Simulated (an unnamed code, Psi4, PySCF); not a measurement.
C$_{3}$H$_{7}$O (SMILES C[C](C)O), doublet, geometry from GFN2-xTB. Base run: PBE0/6-31G* (PySCF).

The PySCF input:
```python
from pyscf import gto, scf, dft

mol = gto.Mole()
mol.atom = '''
    C     1.308612   -0.668082    0.052672
    C    -0.002269   -0.005917   -0.173843
    C    -1.270293   -0.627103    0.294917
    O     0.060232    1.371573   -0.290969
    H     1.538362   -0.772410    1.120951
    H     1.312213   -1.666400   -0.383086
    H     2.095429   -0.073487   -0.403560
    H    -2.131528   -0.199102   -0.221686
    H    -1.429941   -0.487379    1.374245
    H    -1.249572   -1.697379    0.103190
    H    -0.833119    1.730179   -0.304772
'''
mol.basis = '6-31g*'
mol.charge = 0
mol.spin = 1
mol.verbose = 4
mol.build()

mf = dft.UKS(mol)
mf.xc = 'pbe0'
mf.kernel()
```

The same geometry, method and basis name were run in the unnamed code and Psi4 and PySCF, at each program's defaults and at the settings that a row names. The base is PySCF at its defaults. Differences at the defaults can come from grids, fitting, cores and function types together.

```tsv
code and settings	ΔE vs base (µEh)	basis functions	E (Eh)	SCF cycles	dipole (D)
PySCF, defaults (exact integrals, its default grid, spherical functions)	0.0	70	-193.46465	11	1.49
Psi4, defaults (density fitting with its default set, its default grid, Cartesian functions)	-2755	74	-193.46741	9	1.50
unnamed code, defaults (factorised integrals, its default grid, Cartesian functions)	-2741	74	-193.46739	-	-
PySCF, density fitting with def2-universal-jkfit	-59.8	70	-193.46471	11	1.49
PySCF, fine grid	-1.4	70	-193.46465	11	1.49
Psi4, exact integrals, spherical functions, fine grid	-1.3	70	-193.46465	13	1.49
unnamed code, high accuracy, Cartesian functions as the basis file defines them	-2739	74	-193.46739	-	-
```

Open shells are given as the SCF converged; they aren't shown to be the lowest states, and a large step between rows can be another state.
